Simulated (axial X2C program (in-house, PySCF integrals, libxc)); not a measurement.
**ThS⁺: the levels of the configuration f0 s1 d(πδ)0**

Computed with an in-house all-electron X2C program for linear molecules (integrals from PySCF): two-component X2C with atomic mean-field Coulomb and Gaunt terms, basis Th dyall-v3z, S dyall-v3z (cores contracted in-house). Orbitals come from Hartree–Fock averaged over the configuration Th f0 s1 d(πδ)0; CI then distributes these electrons over the f, s, d(πδ) shells of Th.

R = 2.316 Å (near the minimum of the configuration average).

Active spinors (ω > 0):

```
shell    ω  ε (eV)                     character
    f  1/2   -2.90  41% Th f, 31% Th d, 19% Th p
    f  1/2   -2.08            53% Th f, 42% Th p
    f  3/2   -0.75             92% Th f, 4% Th p
    f  5/2   -0.70                     100% Th f
    f  7/2   -0.41                     100% Th f
    f  5/2   -0.39             96% Th f, 3% Th d
    f  3/2    3.43              93% Th f, 3% S d
    s  1/2   -8.39   70% Th s, 22% Th d, 5% Th p
d(πδ)  3/2   -4.33             96% Th d, 3% Th f
d(πδ)  5/2   -4.14             96% Th d, 4% Th f
d(πδ)  1/2   -3.76  54% Th d, 21% Th f, 19% Th p
d(πδ)  3/2    0.48             97% Th d, 3% Th f
```

Lowest levels of this model:

```csv
Ω,energy (cm⁻¹),g∥,configuration
1/2,0,2.00,100% s1
3/2,3030,2.01,100% d(πδ)1
5/2,5096,6.00,100% d(πδ)1
1/2,9915,0.16,100% d(πδ)1
1/2,16833,1.82,100% f1
```

g∥ is the magnitude of 2⟨Lz + ge Sz⟩ for the +Ω component.

(1) From Ω and g∥ of the lowest level, whose 2⟨Lz + ge Sz⟩ is positive, find ⟨Sz⟩ and ⟨Lz⟩ (ge = 2.0023).

Occupations of the active spinors in the lowest level by ω, shell by shell in order of energy: -7/2: 0.00; -5/2: 0.00 0.00 0.00; -3/2: 0.00 0.00 0.00 0.00; -1/2: 0.00 0.00 0.00 0.00; 1/2: 0.00 0.00 1.00 0.00; 3/2: 0.00 0.00 0.00 0.00; 5/2: 0.00 0.00 0.00; 7/2: 0.00. The leading determinant has weight 1.00 among 4.

This point took 4.2 s on 1 thread of AMD EPYC 7R43 64-Core Processor (Zen 3), with other jobs on the host.

There is no dynamic correlation: spin–orbit spacings and, for f shells, spacings inside one term are the most reliable numbers, splittings between terms come out too wide, and energies between configurations are not reliable, so the lowest level need not be the ground state of the molecule. At most 6 roots were kept for each Ω > 0 (twice that for Ω = 0) within 2.2 eV of the lowest, so higher up levels can be missing between those listed; levels with Ω > 0 are doubly degenerate and listed once, Ω = 0 levels singly. Some active spinors are only partly of the character that their shell is named for, so the shell names and counts are nominal. States that fill the shells left empty in the average are placed too high.

## Answers

(1) Ω = ⟨Lz⟩ + ⟨Sz⟩ = 1/2 and ⟨Lz⟩ + ge⟨Sz⟩ = 1.000, so ⟨Sz⟩ = 0.50 and ⟨Lz⟩ = 0.00.
